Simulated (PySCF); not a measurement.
Cl4Ti, charge -1, doublet, at a GFN2-xTB geometry (such geometries of metal compounds can be far from the true shape) (the multiplicity is a formal guess); PySCF with HF/6-31G.

This input is right and runs as meant.

Input for PySCF:
```python
from pyscf import gto, scf

mol = gto.Mole()
mol.atom = '''
    Ti    0.000000   -0.000000    0.000000
    Cl    1.758945   -0.555594   -1.203551
    Cl    0.639216    0.497104    2.048267
    Cl   -0.986866    1.748349   -0.905803
    Cl   -1.411295   -1.689859    0.061087
'''
mol.basis = '6-31g'
mol.charge = -1
mol.spin = 1
mol.verbose = 4
mol.build()

mf = scf.UHF(mol)
mf.kernel()
```

It converges to -2686.61041 Eh.

Edit:
```diff
 mol.basis = '6-31g'
-mol.charge = -1
 mol.spin = 1
```

### Question
What does the program do after this edit?

### Answer
The charge was left out. The program stops before any SCF cycle: `RuntimeError: Electron number 90 and spin 1 are not consistent`.

Edit:
```diff
 mf = scf.UHF(mol)
-mf.kernel()
+mf.kernel
+print('E =', mf.e_tot)
```

### Question
Predict the outcome of the edited job.

### Answer
mf.kernel was named but not called. No SCF is run; the script ends without an error and prints an energy of 0.

Edit:
```diff
 mol.atom = '''
-    Ti    0.000000   -0.000000    0.000000
-    Cl    1.758945   -0.555594   -1.203551
-    Cl    0.639216    0.497104    2.048267
-    Cl   -0.986866    1.748349   -0.905803
-    Cl   -1.411295   -1.689859    0.061087
+Ti    0.00000000   -0.00000000    0.00000000
+Cl    3.32392481   -1.04992036   -2.27438135
+Cl    1.20794283    0.93939047    3.87066391
+Cl   -1.86490699    3.30390033   -1.71171959
+Cl   -2.66696065   -3.19337042    0.11543702
 '''
```

### Question
What happens when this is run?

### Answer
Coordinates in bohr were typed where the program reads ångström. The run doesn't converge: `SCF not converged.`.

Edit:
```diff
 mol.spin = 1
+mol.max_memory = 4
 mol.build()
```

### Question
Predict the outcome of the edited job.

### Answer
max_memory was typed in GB, but PySCF reads MB. The program accepts it and gives the same energy as the correct input, -2686.61041 Eh, so here the slip does no harm.
